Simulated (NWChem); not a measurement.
```
                      SMILES       formula  geometry optimised at
-  -------------------------  ------------  ---------------------
A  [Mo](=[S])(=[O])([Cl])[F]       MoSOClF          PBE0/def2-SVP
B                  C#C/C=C\F         C4H3F    PBE-D3(BJ)/def2-SVP
C                   Nc1ccco1        C4H5NO          PBE0/def2-SVP
D                    [F][In]  InF, singlet          PBE0/def2-SVP
```

### Question
Rank by dipole moment, lowest first, as NWChem gives it at PBE/def2-SVP; def2 core potentials past Kr. Flexible species stand in one conformer each, which need not be the lowest.

### Answer
A (0.76 D), B (1.17 D), C (1.85 D), D (2.56 D)
